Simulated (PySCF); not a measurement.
Br$_{2}$Pb (SMILES [Br][Pb][Br]), singlet, geometry from GFN2-xTB (such geometries of metal compounds can be far from the true shape) (core potentials on Pb).

The PySCF input:
```python
from pyscf import gto, scf, dft
import numpy

mol = gto.M(
    atom='''
Pb    0.00240630    0.00054633    0.75031546
Br    1.12249584   -1.65311511   -0.88134668
Br   -1.12813346    1.65183512   -0.87653525
''',
    basis='def2-tzvpd',
    ecp={'Pb': 'def2-tzvpd'},
    verbose=4,
)
print('smallest overlap eigenvalue', numpy.linalg.eigvalsh(mol.intor('int1e_ovlp'))[0])

mf = dft.RKS(mol)
mf.xc = 'camb3lyp'
mf = mf.density_fit(auxbasis='def2-universal-jkfit')
mf.kernel()
mf.analyze()
```

Problem. Predict the total energy from DF-CAMB3LYP/def2-TZVPD in PySCF.

Solution. -5341.5303 Eh

Problem. What is the computed number of basis functions (DF-CAMB3LYP/def2-TZVPD)?

Solution. 170

Problem. Estimate the HOMO energy that DF-CAMB3LYP/def2-TZVPD returns for this input.

Solution. -9.00 eV

Problem. Give the dipole moment at the level DF-CAMB3LYP/def2-TZVPD.

Solution. 4.12 D

Problem. What nuclear repulsion energy does DF-CAMB3LYP/def2-TZVPD give?

Solution. 478.1024 Eh

Problem. Give the HOMO-LUMO gap at the level DF-CAMB3LYP/def2-TZVPD.

Solution. 6.64 eV
